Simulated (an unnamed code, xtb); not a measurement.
Species: Al₂H₄ (charge 0, singlet). SMILES: [AlH2][AlH2]

Atoms: Al1, Al2, H3, H4, H5, H6. Bonds: Al1-Al2, Al1-H3, Al1-H4, Al2-H5, Al2-H6.

Optimised bond lengths (Å) and angles (degrees) at several levels: GFN-FF with xtb; GFN1-xTB with xtb; r2SCAN/def2-TZVP with the unnamed code; B3LYP-D3(BJ)/def2-TZVP with the unnamed code; PBE0/def2-TZVP with the unnamed code; wB97X-V/def2-TZVP with the unnamed code; MP2/def2-TZVP with the unnamed code.

```json
[
 {"coordinate": "Al1-Al2", "GFN-FF": "2.516", "GFN1-xTB": "2.437", "r2SCAN/def2-TZVP": "2.588", "B3LYP-D3(BJ)/def2-TZVP": "2.589", "PBE0/def2-TZVP": "2.590", "wB97X-V/def2-TZVP": "2.590", "MP2/def2-TZVP": "2.605"},
 {"coordinate": "Al1-H3", "GFN-FF": "1.597", "GFN1-xTB": "1.623", "r2SCAN/def2-TZVP": "1.595", "B3LYP-D3(BJ)/def2-TZVP": "1.590", "PBE0/def2-TZVP": "1.596", "wB97X-V/def2-TZVP": "1.591", "MP2/def2-TZVP": "1.586"},
 {"coordinate": "Al2-Al1-H3", "GFN-FF": "119.9", "GFN1-xTB": "127.8", "r2SCAN/def2-TZVP": "122.1", "B3LYP-D3(BJ)/def2-TZVP": "121.9", "PBE0/def2-TZVP": "122.0", "wB97X-V/def2-TZVP": "121.9", "MP2/def2-TZVP": "121.8"},
 {"coordinate": "H3-Al1-H4", "GFN-FF": "120.3", "GFN1-xTB": "104.4", "r2SCAN/def2-TZVP": "115.9", "B3LYP-D3(BJ)/def2-TZVP": "116.1", "PBE0/def2-TZVP": "116.1", "wB97X-V/def2-TZVP": "116.1", "MP2/def2-TZVP": "116.3"}
]
```
